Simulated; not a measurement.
`C[S][In]([Cl])[Cl]` + NH₃ → `[NH2][In]([Cl])[Cl]` + CH₃SH at 700 K and 1 bar (ligand exchange at the In–S bond).

Gas-phase electronic energies from the program, PBE0-D4/def2-TZVP geometries. CCSD(T)/CBS is the MP2 limit (def2-TZVPP, def2-QZVPP) plus CCSD(T) − MP2 in def2-TZVPP, frozen cores. This one scheme is used for every species. Elements past krypton have def2 core potentials. For In outer-core shells are correlated without core-valence functions, which leaves a few kJ/mol of doubt a bond. One conformer a species, not always the lowest.

```json
{"species": "`C[S][In]([Cl])[Cl]`", "CCSD(T)/CBS energy (Eh)": "-1547.13996", "H − E (kJ/mol)": "183.8", "S (J/(mol·K))": "517.8"}
{"species": "NH₃", "CCSD(T)/CBS energy (Eh)": "-56.50880", "H − E (kJ/mol)": "116.9", "S (J/(mol·K))": "226.5"}
{"species": "`[NH2][In]([Cl])[Cl]`", "CCSD(T)/CBS energy (Eh)": "-1165.39137", "H − E (kJ/mol)": "132.3", "S (J/(mol·K))": "442.5"}
{"species": "CH₃SH", "CCSD(T)/CBS energy (Eh)": "-438.22835", "H − E (kJ/mol)": "160.2", "S (J/(mol·K))": "309.0"}
```

H − E and S are ideal-gas, rigid-rotor, harmonic terms from PBE0-D4/def2-TZVP, for one conformer and one mirror image of each species. 1 Eh = 2625.50 kJ/mol, R = 8.31446 J/(mol·K).

Q: By hand: ΔE, ΔH, ΔS and ΔG.

A: ΔE = (-1165.39137) + (-438.22835) − (-1547.13996) − (-56.50880) = 0.02904 Eh = 76.2 kJ/mol. Δ(H − E) = 132.3 + 160.2 − 183.8 − 116.9 = -8.2, so ΔH = 68.0 kJ/mol. ΔS = 442.5 + 309.0 − 517.8 − 226.5 = 7.2 J/(mol·K). ΔG = 68.0 − 700 × (7.2)/1000 = 63.0 kJ/mol.

Q: By hand: the equilibrium constant, and the temperature at which ΔG would vanish if ΔH and ΔS stayed fixed.

A: log₁₀ K = −ΔG/(RT ln 10) = -4.7. ΔG = 0 at ΔH/ΔS = 9444 K, far beyond where these terms or the molecules hold.

The number of gas molecules stays the same, so ΔS is small and ΔH decides. A doubt of 5 kJ/mol in ΔE shifts log₁₀ K by 0.4 here. Other conformers and mirror images would add mixing entropy, several J/(mol·K) or more a flexible species. Modes under 60 cm⁻¹, often nearly free rotors, make the harmonic entropy too high. These are equilibria of isolated gas molecules and say nothing of rates. Largest T1 diagnostic: 0.013 (customary marks: 0.02 for closed shells, 0.045 for open ones).

Wall-clock times of runs on species here (4 to 8 atoms): PBE0-D4/def2-TZVPP single point (4 runs), 0.35 to 4.7 s each; CCSD(T)/def2-QZVPP single point (2 runs), 10 to 14 s each; MP2/def2-QZVPP single point (2 runs), 20 s each; PBE0-D4/def2-TZVP relaxation (4 runs), 2.4 to 99 s each; CCSD(T)/def2-TZVPP single point (4 runs), 1.4 s to 3.8 min each; PBE0-D4/def2-TZVP vibrational analysis (4 runs), 7.5 s to 2.8 min each. They ran on 2 to 4 threads of various AMD EPYC, Arm Neoverse and Intel Xeon processors (where recorded). Some hosts were shared with other jobs. The program was a development build.
